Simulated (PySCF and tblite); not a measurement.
Results of a calculation; reference values are marked as such.
System: GaH2(NMe2), with the starting minimum (Å):

```
 1 Ga    0.955    1.635   -0.001
 2 H     1.728    1.978   -1.317
 3 H     0.870    2.479    1.312
 4 N     0.032    0.061   -0.003
 5 C    -0.731   -0.410    1.123
 6 C     0.003   -0.837   -1.128
 7 H    -1.800   -0.551    0.867
 8 H    -0.679    0.304    1.959
 9 H    -0.359   -1.387    1.493
10 H     0.599   -0.440   -1.963
11 H     0.410   -1.835   -0.869
12 H    -1.029   -0.999   -1.499
```

Motion: rotation about the Ga1–N4 bond (torsion H–Ga1–N4–C5 from 180° to 360°, rising). GFN2-xTB gives an electronic barrier of 6.4 kcal/mol.

Spin–orbit effects of heavy atoms on shieldings are missing.

Problem. What does BHandHLYP/pcSseg-1 + D3(BJ) give on PBE0-D3(BJ)/def2-SVP geometries?

Solution. A barrier of 15.6 kcal/mol, 9.2 above the tight-binding barrier (from unrounded values) and, with GFN2-xTB thermal terms, ΔG‡(298 K) = 14.9 kcal/mol and k = 292 s⁻¹ (4 equivalent paths).

Problem. And the level of the geometries itself, PBE0-D3(BJ)/def2-SVP?

Solution. 16.0 kcal/mol.

Programs: tblite and PySCF.

Timing: the run behind this (12 atoms in its input) needed 58 s of wall time on one thread of AMD EPYC 9R45, with a peak memory of 0.77 GiB. The host was shared with other jobs.
